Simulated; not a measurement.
A nudged elastic band was laid between two geometries of CH5ClSi2 (9 atoms, charge 0, multiplicity 1).

These are results of RKS BHLYP/def2-SVP, not measurements.

* movable images: 5
* climbing image: yes
* spring: 5.0 eV/Å²
* optimiser: quadratic models (default)
* start path: through a guess of the saddle point
* force threshold: 0.05 eV/Å
* iteration limit: 60
* end points: relaxed

Image 0:

```xyz
9
Properties=species:S:1:pos:R:3
Si -0.230 0.631 -1.484
Si 0.821 -0.331 0.361
C -0.079 -0.675 1.782
Cl -1.776 -0.339 1.929
H 0.776 0.815 -2.556
H -0.798 1.945 -1.111
H -1.309 -0.258 -1.968
H 2.257 -0.667 0.368
H 0.338 -1.121 2.679
```

Image 6:

```xyz
9
Properties=species:S:1:pos:R:3
Si -0.182 0.651 -1.564
Si 0.687 -0.307 0.379
C -0.330 -0.597 1.731
Cl 0.161 -1.297 3.236
H 0.922 0.777 -2.543
H -0.739 1.992 -1.278
H -1.248 -0.205 -2.133
H 2.114 -0.667 0.453
H -1.387 -0.347 1.719
```

Problem. Which bonds break or form, and what moves?

Solution. No bond is made or broken.

Problem. What energy profile does the band end with?

Solution. The run converged. The highest image is number 2 of 0 to 6, 171.1 kJ/mol above the first end and 167.7 kJ/mol above the last; the last end lies 3.4 kJ/mol above the first. A structure lower than the last end lies on the path between it and the top, so the climb from that side starts below the end, which may itself be a saddle point or a shallow side well. Neighbouring images differ by up to 1.5 eV, so the band resolves the path poorly. A vibrational analysis at the climbing image gives one clearly imaginary mode, 411i cm⁻¹: a first-order saddle point.

| image | path coordinate (Å) | energy (kJ/mol) |
| --- | --- | --- |
| 0 | 0.00 | 0.0 |
| 1 | 1.28 | 30.0 |
| 2 | 2.55 | 171.1 |
| 3 | 4.02 | 133.6 |
| 4 | 5.49 | 90.3 |
| 5 | 6.96 | 1.9 |
| 6 | 8.44 | 3.4 |

Problem. What is the geometry of the highest image?

Solution. 
```xyz
9
Properties=species:S:1:pos:R:3
Si -0.206 0.694 -1.374
Si 0.771 -0.242 0.553
C 0.108 -1.291 1.792
Cl -1.184 0.172 1.849
H 0.699 0.443 -2.524
H -0.384 2.158 -1.229
H -1.510 0.041 -1.619
H 2.159 0.243 0.761
H -0.453 -2.218 1.790
```

The band took 58 iterations and of the order of 15 core-minutes.

Time of the run: 7.9 min on 2 threads of Intel(R) Xeon(R) Platinum 8488C (Sapphire Rapids), on a shared host, peak memory 0.22 GiB.
